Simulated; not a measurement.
Basis-set extrapolation for `C[Si]1(C)CO1` (PBE0-D4/def2-TZVP geometry, frozen core). Multiplicity 1, RHF reference.

```json
{"": "HF", "def2-TZVPP": "-482.152015", "def2-QZVPP": "-482.170611"}
{"": "MP2 correlation", "def2-TZVPP": "-0.878770", "def2-QZVPP": "-0.939530"}
{"": "CCSD(T) correlation", "def2-TZVPP": "-0.959847", "def2-QZVPP": "not run"}
```

Energies in hartree. Use E(X) = E(∞) + A·exp(−7.88·√X) for Hartree–Fock and E(X) = E(∞) + B·X^(−2.97) for correlation, with X = 3 and 4, and add CCSD(T) minus MP2 of the smaller set to the MP2 limit.

Question: What is the CCSD(T) energy at the basis-set limit?

Answer: HF limit: -482.170611 + (-0.018596) × 0.13774 = -482.17317. MP2 limit: -0.939530 + (-0.060760) × 0.74074 = -0.98454. Higher-order term: -0.959847 − (-0.878770) = -0.08108. Total: -483.23879 hartree, 79.6 kcal/mol below CCSD(T)/def2-TZVPP.

Wall-clock times of runs on this molecule (13 atoms): PBE0-D4/def2-TZVPP single point, 5.5 s; CCSD(T)/def2-TZVPP single point, 5.8 min. They ran on 4 threads of Arm Neoverse N1. The hosts were shared with other jobs. The program was a development build.
